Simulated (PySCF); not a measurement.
Mg(SeH)(GeH3) (GeH₄MgSe), SMILES [SeH][Mg][GeH3]. Atoms are numbered in the order given.

```xyz
7

Mg    -0.0088    -0.0788     0.0000
Se    -0.0408    -2.5314     0.0000
H      1.4477    -2.5064     0.0000
Ge     0.0009     2.5049     0.0000
H     -0.7106     3.1260    -1.2408
H      1.4372     3.1128     0.0000
H     -0.7106     3.1260     1.2408
```

Geometry: PBE-D3(BJ)/def2-SVP. The structure was generated by enumeration; whether it is a known compound was not checked. The values are those of a single conformer.

Level of theory: ωB97X/def2-TZVPD (PySCF).

ESP charges are fitted to the potential on shells at 1.4 to 2.0 van der Waals radii. Atomic charges (e):

```
atom    IAO  ESP fit  meta-Löwdin
----  -----  -------  -----------
Mg1    1.32     0.64   (withheld)
Se2   -0.77    -0.45        -0.74
H3     0.04     0.09   (withheld)
Ge4   -0.33    -0.21        -0.35
H5    -0.08    -0.02   (withheld)
H6    -0.08    -0.03   (withheld)
H7    -0.08    -0.02   (withheld)
```

### Question
Some entries are withheld; supply them. (The exact figures need the calculation; the answer reports its results.)

### Answer

- Mg1, meta-Löwdin: 1.21
- H3, meta-Löwdin: 0.05
- H5, meta-Löwdin: -0.06
- H6, meta-Löwdin: -0.06
- H7, meta-Löwdin: -0.06
